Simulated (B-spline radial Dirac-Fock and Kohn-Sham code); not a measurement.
## Auger decay of the 1s hole in Fm⁶⁺

System: fermium as Fm⁶⁺, [Rn] 5f8.

Level of theory: one-electron (LDA, Dirac) transition rates at Dirac-Fock energies; a radial B-spline solver. Kinetic energies are configuration averages from the vacuum level; the two-hole energies are estimated from single-hole states. The rates lack the Breit term, which in heavy atoms raises K-L1L1 and K-L1L2.

```tsv
transition	kinetic energy (eV)	width (meV)	share (%)
K-L1L1	86277.5	269	11.1
K-L1L2	87221.9	457	18.9
K-L2L2	88045.2	23.3	1.0
K-L1L3	93052.6	188	7.8
K-L2L3	93922.8	396	16.4
K-L3L3	99741.1	110	4.6
K-L1M1	106872.6	112	4.6
K-L1M2	107279.5	109	4.5
K-L2M1	107800.9	76.2	3.2
K-L1M3	108675.7	48.3	2.0
K-L2M3	109610.4	86.3	3.6
K-L1N1	112206.5	30.6	1.3
K-L1N2	112401.4	29.9	1.2
K-L1N3	112786.0	13.4	0.6
K-L2N1	113146.6	19.7	0.8
K-L3M1	113584.2	29.7	1.2
K-L2N3	113727.6	23.0	0.9
K-L3M2	113998.0	71.1	2.9
K-L3M3	115397.7	48.3	2.0
K-L3M4	116033.8	12.5	0.5
K-L3N2	119119.5	18.3	0.8
K-L3N3	119504.9	12.9	0.5
K-M1M2	127714.4	18.4	0.8
K-M2M3	129509.2	15.8	0.7
```

The listed channels hold 92 % of the non-radiative rate. Summed by principal shells, of 2.42 eV in all: KLL 59.7 %, KLM 26.0 %, KLN 7.0 %, KMM 2.7 %, KLO 1.9 %, KMN 1.5 %.

Values without a named source are computed, but for edge energies of neutral atoms, which are taken from tables.
